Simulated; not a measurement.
`[GeH3][Al]1[CH2][SiH2]1`, relaxed with RKS PBE0-D4/def2-TZVP from a PBE-D4/def2-SVP geometry. The force threshold is 0.005 eV/Å; the program also tests the step.

Charge 0, multiplicity 1.

Start:

```xyz
11

Ge   -0.459    0.891   -2.468
Al   -0.014   -0.100   -0.241
C     0.204    0.353    1.673
Si    0.402   -1.583    1.550
H    -1.762    0.295   -3.072
H    -0.620    2.437   -2.432
H     0.693    0.558   -3.456
H     1.141    0.885    1.947
H    -0.622    0.743    2.303
H     1.742   -2.125    1.976
H    -0.705   -2.354    2.221
```

```
         step  energy (eV)  largest force (eV/Å)  largest move (Å)
            1  -72128.5795                 0.467             0.000
            2  -72128.6098                 0.139             0.027
            3  -72128.6129                 0.033             0.013
            4  -72128.6130                 0.008             0.003
            5  -72128.6131                 0.030             0.012
            6  -72128.6131                 0.013             0.009
            7  -72128.6132                 0.008             0.007
            8  -72128.6132                 0.008             0.011
            9  -72128.6133                 0.016             0.022
           10  -72128.6134                 0.028             0.033
11 (rejected)  -72128.6114                 0.079             0.030
12 (rejected)  -72128.6134                 0.042             0.015
           13  -72128.6136                 0.011             0.007
           14  -72128.6136                 0.011             0.017
           15  -72128.6136                 0.008             0.004
           16  -72128.6136                 0.003             0.001
```

End:

```xyz
11

Ge   -0.455    0.885   -2.450
Al    0.005   -0.113   -0.238
C     0.175    0.339    1.660
Si    0.428   -1.558    1.546
H    -1.755    0.296   -3.032
H    -0.616    2.415   -2.394
H     0.678    0.564   -3.442
H     1.121    0.863    1.843
H    -0.588    0.741    2.326
H     1.716   -2.103    2.056
H    -0.708   -2.328    2.123
```

Hardware: 4 threads of an Arm Neoverse V1 on a shared host. Wall time 66 s, peak host memory 0.59 GiB.
